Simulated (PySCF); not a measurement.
C7H12O.
Structure used (PBE0-D3(BJ)/def2-SVP), in Å, numbered top down from 1:
```
atom  x, y, z in Å
C1     2.7384   -0.1963   -0.1068
O2     1.5998    0.6023   -0.0380
C3     0.4310   -0.0671    0.3713
C4    -0.5801    0.9841    0.7262
C5    -1.8853    0.8789    0.4599
C6    -2.4942   -0.3087   -0.2235
C7    -1.5233   -1.4826   -0.3034
C8    -0.1232   -1.0197   -0.6856
H9     3.5971    0.4629   -0.2977
H10    2.9192   -0.7396    0.8430
H11    2.6951   -0.9447   -0.9210
H12    0.6654   -0.6550    1.2894
H13   -0.1772    1.8721    1.2226
H14   -2.5547    1.6997    0.7390
H15   -2.8166   -0.0083   -1.2387
H16   -3.4207   -0.6074    0.2959
H17   -1.4791   -1.9831    0.6801
H18   -1.8896   -2.2371   -1.0168
H19    0.5450   -1.8844   -0.8196
H20   -0.1473   -0.4732   -1.6443
```

Computed, not measured: PBE0-D3(BJ)/def2-SVP geometry optimisation, gas phase in PySCF.

Masses are those of the commonest isotopes; rigid-rotor values at the optimised geometry. The values belong to one conformer with, in the numbering `[CH3:1][O:2][C@H:3]1[CH:4]=[CH:5][CH2:6][CH2:7][CH2:8]1`, C1–O2–C3–C4 166°, O2–C3–C4–C5 142°, C4–C5–C6–C7 12°, C5–C6–C7–C8 -43°, C6–C7–C8–C3 62°.

(1) Give the principal moments of inertia and the rotational constants in MHz.

(2) Classify the top.

(3) Is it planar, by Δ = Ic − Ia − Ib?

(4) Give the other two planar moments, Paa and Pbb, and the rms extents of the mass along the axes.

(5) Where do the levels up to J = 2 lie, in cm⁻¹?

(6) Which types of transition are allowed, and where do some lines up to J = 4 fall?

(7) Estimate the classical rotational partition function at 25 K, 200 K and 298.15 K.

Answers

(1) Ia = 116.60, Ib = 357.07, Ic = 445.42 u·Å²; 505379 MHz·u·Å²/I gives A = 4334, B = 1415, C = 1135 MHz.

(2) An asymmetric top; Ray's κ = -0.825.

(3) Not planar: Δ = Ic − Ia − Ib = -28.25 u·Å². For a rigid frame Δ = −2 Σ m c², so Σ m c² = 14.13 u·Å² lies off the ab plane: 9.14 from hydrogen and 4.99 from heavier atoms. The atom farthest from that plane is 1.42 Å away.

(4) Paa = Σ m a² = (Ib + Ic − Ia)/2 = 342.94 and Pbb = Σ m b² = (Ia + Ic − Ib)/2 = 102.47 u·Å². With the mass M = 112.09 u, the rms extents √(P/M) along a, b and c are 1.75, 0.96, 0.35 Å.

(5) Above 0(0,0):
J = 1: 1(0,1) 0.0851, 1(1,1) 0.1824, 1(1,0) 0.1918
J = 2: 2(0,2) 0.2545, 2(1,2) 0.3432, 2(1,1) 0.3713, 2(2,1) 0.6634, 2(2,0) 0.6640

(6) The dipole components are |μa| = 0.32 D, |μb| = 1.21 D, |μc| = 0.61 D. The squared components, which scale the intensities, stand as 0.07 : 1.00 : 0.26 (a : b : c). Some lines, for components of 0.1 D or more:

```json
{"type": "a", "branch": "Q", "J(Ka,Kc)": "3(1,2) ← 3(1,3)", "MHz": "1684", "lower level (cm⁻¹)": "0.584"}
{"type": "c", "branch": "Q", "J(Ka,Kc)": "2(1,2) ← 2(0,2)", "MHz": "2658", "lower level (cm⁻¹)": "0.255"}
{"type": "a", "branch": "Q", "J(Ka,Kc)": "4(1,3) ← 4(1,4)", "MHz": "2802", "lower level (cm⁻¹)": "0.904"}
{"type": "c", "branch": "Q", "J(Ka,Kc)": "1(1,1) ← 1(0,1)", "MHz": "2919", "lower level (cm⁻¹)": "0.085"}
{"type": "b", "branch": "Q", "J(Ka,Kc)": "1(1,0) ← 1(0,1)", "MHz": "3200", "lower level (cm⁻¹)": "0.085"}
{"type": "a", "branch": "R", "J(Ka,Kc)": "2(0,2) ← 1(0,1)", "MHz": "5081", "lower level (cm⁻¹)": "0.085"}
{"type": "a", "branch": "R", "J(Ka,Kc)": "2(1,1) ← 1(1,0)", "MHz": "5381", "lower level (cm⁻¹)": "0.192"}
{"type": "a", "branch": "R", "J(Ka,Kc)": "4(1,4) ← 3(1,3)", "MHz": "9602", "lower level (cm⁻¹)": "0.584"}
{"type": "a", "branch": "R", "J(Ka,Kc)": "4(0,4) ← 3(0,3)", "MHz": "10012", "lower level (cm⁻¹)": "0.507"}
{"type": "a", "branch": "R", "J(Ka,Kc)": "4(2,3) ← 3(2,2)", "MHz": "10185", "lower level (cm⁻¹)": "0.919"}
{"type": "a", "branch": "R", "J(Ka,Kc)": "4(3,2) ← 3(3,1)", "MHz": "10236", "lower level (cm⁻¹)": "1.429"}
{"type": "a", "branch": "R", "J(Ka,Kc)": "4(1,3) ← 3(1,2)", "MHz": "10720", "lower level (cm⁻¹)": "0.640"}
{"type": "c", "branch": "Q", "J(Ka,Kc)": "3(3,1) ← 3(2,1)", "MHz": "15213", "lower level (cm⁻¹)": "0.922"}
{"type": "b", "branch": "Q", "J(Ka,Kc)": "3(3,0) ← 3(2,1)", "MHz": "15213", "lower level (cm⁻¹)": "0.922"}
{"type": "b", "branch": "R", "J(Ka,Kc)": "3(2,2) ← 2(1,1)", "MHz": "16407", "lower level (cm⁻¹)": "0.371"}
{"type": "b", "branch": "R", "J(Ka,Kc)": "3(2,1) ← 2(1,2)", "MHz": "17345", "lower level (cm⁻¹)": "0.343"}
{"type": "b", "branch": "R", "J(Ka,Kc)": "4(2,2) ← 3(1,3)", "MHz": "20500", "lower level (cm⁻¹)": "0.584"}
{"type": "b", "branch": "Q", "J(Ka,Kc)": "4(4,0) ← 4(3,1)", "MHz": "21377", "lower level (cm⁻¹)": "1.771"}
{"type": "b", "branch": "R", "J(Ka,Kc)": "3(3,1) ← 2(2,0)", "MHz": "22939", "lower level (cm⁻¹)": "0.664"}
{"type": "c", "branch": "R", "J(Ka,Kc)": "3(3,1) ← 2(2,1)", "MHz": "22958", "lower level (cm⁻¹)": "0.663"}
{"type": "c", "branch": "R", "J(Ka,Kc)": "4(3,1) ← 3(2,1)", "MHz": "25454", "lower level (cm⁻¹)": "0.922"}
{"type": "c", "branch": "R", "J(Ka,Kc)": "4(4,1) ← 3(3,1)", "MHz": "31619", "lower level (cm⁻¹)": "1.429"}
{"type": "b", "branch": "R", "J(Ka,Kc)": "4(4,0) ← 3(3,1)", "MHz": "31619", "lower level (cm⁻¹)": "1.429"}
```

(7) Point group C1, symmetry number σ = 1; q = (√π/σ)·√((kT/h)³/(ABC)), k/h = 20836.6 MHz/K: 7990 at 25 K, 181000 at 200 K, 329000 at 298.15 K.

Not checked by PBE0-D3(BJ)/def2-SVP frequencies. Constants of a rigid frame at the computed geometry: no zero-point averaging, no centrifugal distortion. A rigid rotor knows nothing of internal rotation, which can split or shift real lines.

Hardware: x86-64 server, one thread, on a shared host. Cost: 60 s of wall time. That covers the optimisation of the geometry.
